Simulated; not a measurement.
`C[O][Y]([O]C)[O]C`. Charge 0, multiplicity 1. Y: def2 effective core potential.

```csv
atom,x (Å),y (Å),z (Å)
C1,2.589,-2.225,0.006
O2,1.545,-1.316,-0.001
Y3,0.009,0.011,0.000
O4,-0.168,1.363,-1.504
C5,-0.304,2.284,-2.528
O6,-1.360,-0.025,1.498
C7,-2.288,-0.063,2.525
H8,3.561,-1.720,-0.077
H9,2.603,-2.818,0.930
H10,2.515,-2.927,-0.836
H11,-0.172,1.813,-3.512
H12,0.444,3.085,-2.448
H13,-1.295,2.758,-2.518
H14,-2.080,-0.881,3.228
H15,-2.289,0.873,3.099
H16,-3.306,-0.210,2.139
```

(1) What are the harmonic wavenumbers in cm⁻¹ at PBE0-D4/def2-TZVP (finite differences of forces, unscaled)? (Estimate.)

Answers

(1) The program gave: 6i, 5i, 2, 25, 55, 55, 101, 154, 155, 174, 176, 201, 422, 474, 474, 1180, 1181, 1182, 1183, 1183, 1183, 1195, 1195, 1232, 1476, 1476, 1480, 1490, 1490, 1490, 1492, 1493, 1493, 2978, 2978, 2982, 3034, 3034, 3034, 3035, 3035, 3036.

Wall-clock time of a run on this molecule: PBE0-D4/def2-TZVP vibrational analysis, 3.1 min. It ran on one NVIDIA H100 GPU, with 2 threads of AMD EPYC 7R13. Shared host and GPU; development build.
